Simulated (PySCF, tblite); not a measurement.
Isomers of C7H16N2, one GFN2-xTB conformer each. Single-point energies are computed at PBE0/pcSseg-1 (PySCF, gas phase, no added dispersion term), electronic only.

```csv
SMILES,GFN2-xTB relative energy (kJ/mol)
CC[C@H](C)/C(C)=N/NC,56.2
CCNN1CCCCC1,11.5
C=CN(CC)NC(C)C,102.8
CN(C)N1CCCCC1,0.0
CCN1CCCN1CC,9.4
CCN(C)N1CCCC1,17.6
```

Conformers: `[CH3:1][CH2:2][C@H:3]([CH3:4])/[C:5]([CH3:6])=[N:7]/[NH:8][CH3:9]` with C1–C2–C3–C4 -175°, C2–C3–C5–C6 65°, C5–N7–N8–C9 -159°; `[CH3:1][CH2:2][NH:3][N:4]1[CH2:5][CH2:6][CH2:7][CH2:8][CH2:9]1` with C1–C2–N3–N4 174°, C2–N3–N4–C5 85°, N3–N4–C5–C6 -174°, N4–C5–C6–C7 -59°, C5–C6–C7–C8 56°, C6–C7–C8–C9 -56°; `[CH2:1]=[CH:2][N:3]([CH2:4][CH3:5])[NH:6][CH:7]([CH3:8])[CH3:9]` with C1–C2–N3–C4 156°, C2–N3–C4–C5 -72°, C2–N3–N6–C7 -87°, N3–N6–C7–C8 -71°; `[CH3:1][N:2]([CH3:3])[N:4]1[CH2:5][CH2:6][CH2:7][CH2:8][CH2:9]1` with C1–N2–N4–C5 -83°, N2–N4–C5–C6 166°, N4–C5–C6–C7 59°, C5–C6–C7–C8 -55°, C6–C7–C8–C9 55°; `[CH3:1][CH2:2][N:3]1[CH2:4][CH2:5][CH2:6][N:7]1[CH2:8][CH3:9]` with C1–C2–N3–C4 177°, C6–N7–C8–C9 84°, C2–N3–C4–C5 89°, N3–C4–C5–C6 19°, C4–C5–C6–N7 1°, C5–C6–N7–C8 103°; `[CH3:1][CH2:2][N:3]([CH3:4])[N:5]1[CH2:6][CH2:7][CH2:8][CH2:9]1` with C1–C2–N3–C4 170°, C2–N3–N5–C6 -81°, N3–N5–C6–C7 -134°, N5–C6–C7–C8 -23°, C6–C7–C8–C9 38°, C7–C8–C9–N5 -39°.

**Question.** What does PBE0/pcSseg-1 give for the same structures?

**Answer.** 
```
              SMILES  PBE0/pcSseg-1 E (Eh)  PBE0/pcSseg-1 (kJ/mol)  GFN2-xTB (kJ/mol)  point group
         CCNN1CCCCC1            -385.33998                     0.0               11.5           C1
CC[C@H](C)/C(C)=N/NC            -385.33274                    19.0               56.2           C1
       CN(C)N1CCCCC1            -385.32841                    30.4                0.0           C1
         CCN1CCCN1CC            -385.32644                    35.5                9.4           C1
       CCN(C)N1CCCC1            -385.32076                    50.5               17.6           C1
      C=CN(CC)NC(C)C            -385.31492                    65.8              102.8           C1
```

GFN2-xTB puts CN(C)N1CCCCC1 lowest instead; measured from each level's own lowest isomer, the values differ by up to 37.2 kJ/mol (CC[C@H](C)/C(C)=N/NC: 56.2 against 19.0). As drawn, the highest has a C=C bond outside aromatic rings, which the lowest lacks. Neighbours about 10 kJ/mol apart or less (CN(C)N1CCCCC1 and CCN1CCCN1CC) can change places with a better method, another conformer or zero-point energy.

**Question.** Which frontier levels, dipoles and rotational constants go with these structures?

**Answer.** 
```csv
SMILES,"HOMO (eV, PBE0/pcSseg-1)",LUMO (eV),dipole (D),"A, B, C (MHz)"
CCNN1CCCCC1,-6.41,1.54,1.15,"3968, 839.8, 745.4"
CC[C@H](C)/C(C)=N/NC,-5.84,0.82,1.73,"2247, 942.1, 817.6"
CN(C)N1CCCCC1,-6.06,1.46,0.90,"3073, 1083, 995.7"
CCN1CCCN1CC,-6.11,1.25,1.38,"1877, 1518, 1023"
CCN(C)N1CCCC1,-5.81,1.30,1.26,"2675, 1124, 1012"
C=CN(CC)NC(C)C,-5.67,1.02,0.43,"2063, 1110, 885.5"
```

**Question.** What happens when harmonic zero-point energies from GFN2-xTB frequencies are added?

**Answer.** 
```json
{"SMILES": "CCNN1CCCCC1", "ZPE (kJ/mol)": "595.3", "electronic (kJ/mol)": "0.0", "with ZPE (kJ/mol)": "0.0"}
{"SMILES": "CC[C@H](C)/C(C)=N/NC", "ZPE (kJ/mol)": "583.9", "electronic (kJ/mol)": "19.0", "with ZPE (kJ/mol)": "7.6"}
{"SMILES": "CN(C)N1CCCCC1", "ZPE (kJ/mol)": "593.2", "electronic (kJ/mol)": "30.4", "with ZPE (kJ/mol)": "28.3"}
{"SMILES": "CCN1CCCN1CC", "ZPE (kJ/mol)": "592.1", "electronic (kJ/mol)": "35.5", "with ZPE (kJ/mol)": "32.3"}
{"SMILES": "CCN(C)N1CCCC1", "ZPE (kJ/mol)": "590.7", "electronic (kJ/mol)": "50.5", "with ZPE (kJ/mol)": "45.8"}
{"SMILES": "C=CN(CC)NC(C)C", "ZPE (kJ/mol)": "583.7", "electronic (kJ/mol)": "65.8", "with ZPE (kJ/mol)": "54.1"}
```

The zero-point energies span 11.6 kJ/mol. The order is unchanged.

Wall-clock times with 25 atoms in the input, where recorded: PBE0/pcSseg-1 NMR shielding in PySCF (6 runs), 41 s to 2.4 min each. They ran on one thread of Arm Neoverse V1 or Arm Neoverse V2 (where recorded). Some hosts were shared, so the times are rough.
